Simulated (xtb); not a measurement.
Intended: ethylene carbonate (C$_{3}$H$_{4}$O$_{3}$), singlet, geometry from GFN2-xTB, xtb with GFN2-xTB with ALPB(water).

Here is a job for xtb.
```
$ xtb mol.xyz --gfn 2 --chrg 0 --uhf 0 --alpb water --json

# file mol.xyz
10

O     2.02364805   -0.10196367   -0.02219553
C     0.84129222   -0.04238941   -0.00922736
O     0.02528031   -1.10906625    0.06015929
C    -1.32923011   -0.70405933    0.05664352
C    -1.25265770    0.83415051   -0.02832517
O     0.13529665    1.10097540   -0.06192051
H    -1.80468390   -1.05510197    0.97634301
Hh    -1.82913313   -1.15234299   -0.80606914
H    -1.71042935    1.23221471   -0.93778897
H    -1.68598012    1.32945573    0.84462318
```

The log (banner, timings and long lists left out):

```
########################################################################
[ERROR] Program stopped due to fatal error
-2- reading geometry input 'mol.xyz' failed
-1- Error: Cannot map symbol to atomic number
  --> mol.xyz:10:1-2
   |
10 | Hh    -1.82913313   -1.15234299   -0.80606914
   | ^^ unknown element
   |
########################################################################
```

Q: Why isn't this the intended calculation, and what should change?

A: The element symbol of atom 8 was typed as Hh. The program stops before any SCF cycle: `-1- Error: Cannot map symbol to atomic number`. Mend: type H.
```diff
-Hh    -1.82913313   -1.15234299   -0.80606914
+H     -1.82913313    -1.15234299    -0.80606914
```
The mended run converges to -20.69555 Eh.
